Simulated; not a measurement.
Ds, 110 electrons, occupied as [Rn] 5f14 6d9 7s1 (a chosen configuration; the ground configuration is not known).

Method: Dirac Kohn-Sham, BLYP, spin-unpolarised, spherical densities, finite nucleus; open shells fill j = l - 1/2 first; Fermi nuclear charge, rms radius 6.05 fm (estimated from 0.836 A^(1/3) + 0.57 fm); computed with a radial shooting solver on a logarithmic mesh with Libxc functionals.

Energy parts (eV):
total: -1226244.94
kinetic: 1715193.99
electron-nucleus: -3363510.25
Hartree: 440557.08
exchange-correlation: -18485.76

Orbitals (lengths in bohr, moments of r in powers of bohr; <r^-3> diverges for s and p1/2; r(max) is where P^2 peaks):
orbital,occ.,eigenvalue (eV),r(max),<r^4>,<r^-3>
1s1/2,2,-182203.8,0.005544,7.020e-08,-
2s1/2,2,-36681.90,0.03588,8.526e-06,-
2p1/2,2,-35725.89,0.02367,4.480e-06,-
2p3/2,4,-25939.47,0.03533,0.00001274,69100
3s1/2,2,-9768.307,0.1030,0.0003064,-
3p1/2,2,-9298.620,0.09383,0.0002477,-
3p3/2,4,-6943.160,0.1165,0.0005258,18610
3d3/2,4,-6201.405,0.08816,0.0003175,3369
3d5/2,6,-5789.466,0.09374,0.0003852,2277
4s1/2,2,-2752.541,0.2282,0.005782,-
4p1/2,2,-2523.389,0.2225,0.005585,-
4p3/2,4,-1857.614,0.2640,0.01069,5406
4d3/2,4,-1499.091,0.2501,0.01020,953.8
4d5/2,6,-1389.436,0.2609,0.01195,621.9
4f5/2,6,-918.2826,0.2138,0.009957,168.1
4f7/2,8,-886.2795,0.2184,0.01072,152.8
5s1/2,2,-693.9411,0.4560,0.08543,-
5p1/2,2,-592.5767,0.4607,0.09390,-
5p3/2,4,-404.9953,0.5397,0.1798,1515
5d3/2,4,-256.9250,0.5597,0.2442,239.3
5d5/2,6,-230.0883,0.5824,0.2899,152.6
5f5/2,6,-57.5269,0.6348,0.7252,29.23
5f7/2,8,-52.1692,0.6479,0.8085,26.00
6s1/2,2,-116.7919,0.9143,1.608,-
6p1/2,2,-81.5745,0.9642,2.227,-
6p3/2,4,-45.0711,1.165,5.342,271.5
6d3/2,4,-7.0915,1.444,31.17,22.91
6d5/2,5,-4.6993,1.545,52.11,12.79
7s1/2,1,-7.9094,2.234,107.7,-
7p1/2,0,-2.2904,2.823,503.4,-

The highest occupied level is 6d5/2 at -4.699 eV. The density falls to 0.001 e/bohr^3 at r = 4.48 bohr. Summed over all electrons, <r^2> = 80.57 bohr^2, which gives a Langevin (diamagnetic) susceptibility term of -63.8 x 10^-6 cm^3/mol. The electron density at the nucleus is 2.918e+07 e/bohr^3.

The calculation behind this took 0.31 s of wall time on one thread (processor not recorded).
